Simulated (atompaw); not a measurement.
**Cutoff test, indium (In), PAW (atompaw)**

atompaw 4.2.0.5 input, output lines left out:

```
In 49
LDA-PW scalarrelativistic loggrid 1500 logderivrange -11 5 401
5 5 4 0 0 0
5 0 1.5
5 1 1.5
0 0 0
c
c
c
v
v
c
c
v
v
c
v
2
1.50 1.10 1.35 1.10
n
n
y
-0.8
n
custom polynom vanderbiltortho sinc
bessel
1.35
1.50
1.00
1.35
1.30
1.30
```

The pseudo-atom Hamiltonian at the reference potential is diagonalised in spherical Bessel functions j_l(qr) that vanish at 20 bohr, with q² up to the cutoff. All-electron valence levels (Ry): 4s -8.8436, 5s -0.6615, 4p -5.7995, 5p -0.2249, 4d -1.4363.

How do the lowest levels (Ry) of each channel move with the cutoff, and are there ghosts?

```
cutoff (Ry)     s #1     s #2     s #3     p #1     p #2     d #1    d #2    f #1  Σ f·Δε (mRy)
          8  -7.3908  -0.4957  -0.0161  -2.3043  -0.0685  -0.0123  0.0687  0.1018       38600.2
         21  -8.8150  -0.6597  -0.0313  -5.0942  -0.1954  -0.7825  0.0455  0.1018       10874.4
         40  -8.8423  -0.6613  -0.0314  -5.7878  -0.2246  -1.4010  0.0428  0.1018         427.1
         70  -8.8435  -0.6615  -0.0314  -5.7971  -0.2248  -1.4342  0.0427  0.1018          35.9
        110  -8.8436  -0.6615  -0.0314  -5.7994  -0.2249  -1.4362  0.0427  0.1018           2.3
        200  -8.8436  -0.6615  -0.0314  -5.7995  -0.2249  -1.4363  0.0427  0.1018           0.2
        400  -8.8436  -0.6615  -0.0314  -5.7995  -0.2249  -1.4363  0.0427  0.1018           0.0
```

Result: no extra level below or beside the all-electron valence levels (s, p, d, f tested); 10 mRy is reached at 90 Ry and 1 mRy at 160 Ry.

The atompaw run behind this took 5.7 s on one thread (processor not recorded).
